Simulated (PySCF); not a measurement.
Al2Br2H4, neutral, multiplicity 1. Atoms are numbered in the order given.

```xyz
8

Al     1.7252     0.0000     0.0143
Al    -1.7252     0.0000     0.0143
Br     0.0000     1.7953    -0.0066
H      2.4367     0.0000    -1.3873
H      2.4012     0.0000     1.4333
Br     0.0000    -1.7953    -0.0066
H     -2.4367     0.0000    -1.3873
H     -2.4012     0.0000     1.4333
```

Coordinates come from a B3LYP-D3(BJ)/def2-SVP optimisation. The isomer is the one that the SMILES or the coordinates give; other isomers of the formula were not compared.

Calculation: PySCF with PBE/def2-TZVP.

Atomic charges (e):

| atom | meta-Löwdin | Löwdin | Mulliken |
|---|---|---|---|
| Al1 | 0.42 | -0.27 | 0.34 |
| Al2 | 0.42 | -0.27 | 0.34 |
| Br3 | -0.18 | 0.48 | -0.18 |
| H4 | -0.12 | -0.10 | -0.08 |
| H5 | -0.12 | -0.10 | -0.08 |
| Br6 | -0.18 | 0.48 | -0.18 |
| H7 | -0.12 | -0.10 | -0.08 |
| H8 | -0.12 | -0.10 | -0.08 |
